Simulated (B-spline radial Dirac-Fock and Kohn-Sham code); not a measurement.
**Auger decay of the 4p3/2 hole in Fm⁶⁺**

System: fermium as Fm⁶⁺, [Rn] 5f8.

The run's input, task.json:

```json
{"items": [{
  "Z": 100,
  "q": 6,
  "cfg": [[1, 0, 2], [2, 0, 2], [2, 1, 6], [3, 0, 2], [3, 1, 6], [3, 2, 10], [4, 0, 2], [4, 1, 6], [4, 2, 10], [4, 3, 14], [5, 0, 2], [5, 1, 6], [5, 2, 10], [5, 3, 8], [6, 0, 2], [6, 1, 6]],
  "A": 257,
  "rrms": 5.8852,
  "do": ["binding", "quiet", "decay"],
  "holes": ["K", "L1", "L2", "L3", "M1", "M2", "M3", "M4", "M5", "N1", "N2", "N3", "N4", "N5", "N6", "N7"]
}]}
```

Run with: `python xray_run.py task.json out`

Method: one-electron (LDA, Dirac) transition rates at Dirac-Fock energies. Computed with a radial finite-basis atomic code. Kinetic energies are configuration averages from the vacuum level; the two-hole energies are estimated from single-hole states.

```
transition  kinetic energy (eV)  width (meV)  share (%)
   N3-N4O4                36.21          217        2.7
   N3-N4O5                50.79          317        3.9
   N3-N5O4                102.2         1340       16.4
   N3-N5O5                117.9         1600       19.6
   N3-N6O1                204.2          116        1.4
   N3-N5P1                208.7          280        3.4
   N3-N7O1                222.2          274        3.4
   N3-N5P2                239.9          271        3.3
   N3-N5O6                259.1          142        1.7
   N3-N5P3                261.5          249        3.0
   N3-N5O7                261.7          178        2.2
   N3-N7O2                307.0          198        2.4
   N3-N6O3                388.0          555        6.8
   N3-N7O3                406.1          672        8.2
   N3-N7O5                549.2          115        1.4
   N3-O3O5                851.6          132        1.6
```

Coster-Kronig rates are the weakest part of this model and often come out 1.5 to 2.5 times too large. The listed channels hold 81 % of the non-radiative rate. Summed by principal shells, of 8.17 eV in all: NNO 75.0 %, NNP 15.0 %, NOO 7.8 %, NOP 1.5 %, NNN 0.8 %.
